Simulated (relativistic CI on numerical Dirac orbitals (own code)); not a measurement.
Calculated at this level of theory: Dirac-Coulomb-Breit CI, separate exchange-only KLI orbitals for each configuration, QED by a radiative potential, unscaled Slater integrals (own radial code, finite nucleus).

The strongest absorption lines from the ground level of an ion, among the configurations computed and to levels below about 758 eV (vacuum wavelength in Å, gf): 16.399 (0.33), 35.234 (6.1), 35.300 (7), 35.388 (4.3), 35.464 (8.2), 43.326 (0.44), 43.506 (0.53), 43.949 (0.25).

Which ion is it?
A. Pa46+
B. Fr42+
C. Fr40+
D. Au34+

B. Fr42+ has 45 electrons and the ground level 4s2.4p6.4d9 2D_5/2; the strongest line goes to 4s2.4p6.4d8.4f 2D°_5/2. The pattern of lines fixes the number of electrons, and along that sequence the line energies rise steadily with the charge (about as its square where n changes within one kind of shell, about linearly where n is kept but much faster in heavy ions where fine structure, which grows about as Z⁴, sets the gap, and irregularly where shells cross), which fixes Z. Configurations outside the model, such as inner-shell arrays, can give stronger lines. At this charge energies of transitions that change n are usually good to better than 1 %, and those within a shell (Δn = 0) to a few per cent.

LS names give the leading component of a level, which can be under half, so a name can repeat, a term be missing and a line seem to break the LS rules.

The calculation behind this took 1.2 s of wall time on one thread of Arm Neoverse N1. The host was shared with other jobs.
